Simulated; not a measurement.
Reaction (hydrogenolysis of a Zn–C bond): `C=[CH][Zn][CH3]` + H₂ → `[CH3][ZnH]` + ethylene

Gas-phase electronic energies from the program, PBE0-D4/def2-TZVP geometries. CBS: MP2 limit from def2 TZ/QZ plus the TZ coupled-cluster correction, frozen cores. This one scheme is used for every species. DFT in def2-TZVPP. B3LYP here is the variant with VWN-RPA as its local correlation; programs differ in this. Scalar relativity is left out up to krypton. One conformer a species, not always the lowest.

CCSD(T)/CBS gives -29.9 kJ/mol.

Question: Another level gave -37.2 kJ/mol. Which?
A. B3LYP/def2-TZVPP
B. B97M-V/def2-TZVPP
C. PBE/def2-TZVPP
D. CCSD/def2-TZVPP

Answer: D. CCSD/def2-TZVPP -37.2, B3LYP -41.3, B97M-V -46.5, PBE -32.6 kJ/mol.

Question: What do rigid-rotor, harmonic-oscillator terms from PBE0-D4/def2-TZVP frequencies (298.15 K, 1 bar) make of the CCSD(T)/CBS value? (Estimate.)

Answer: the program gave: ΔZPE = +14.8 kJ/mol, ΔH = -20.7 kJ/mol, ΔS = -2 J/(mol·K), ΔG = -20.0 kJ/mol. Modes under 50 cm⁻¹ make the entropy rough.

Largest T1 diagnostic among the species: 0.014.

Leaving LDA and LC-ωPBE aside and taking each functional with its dispersion term where it has one, the values, not all of them listed here, spread over 19.3 kJ/mol, from B97M-V to revPBE-D4. From BLYP to BHLYP (50 % exact exchange), in def2-TZVPP and without D4, ΔE moves by −10.1 kJ/mol. In def2-TZVPP, CCSD(T) changes the Hartree–Fock value by +29.0 kJ/mol (the triples alone add +5.9 kJ/mol) and MP2 changes it by +38.3 kJ/mol.

CCSD(T)/CBS has its own doubt, a few kJ/mol, so smaller differences from it don't rank the levels.

Wall times of runs on species here (2 to 10 atoms): revPBE-D4/def2-TZVPP single point (4 runs), 0.1 to 1.7 s each; PBE-D4/def2-TZVPP single point (4 runs), 0.1 to 2.1 s each; B97M-V/def2-TZVPP single point (4 runs), 0.15 to 7.5 s each; PBE0-D4/def2-TZVP vibrational analysis (4 runs), 0.15 s to 1.8 min each. They ran on 2 to 4 threads of AMD EPYC 7R13 or Arm Neoverse V2 (where recorded). Some hosts were shared, and the program was a development build.
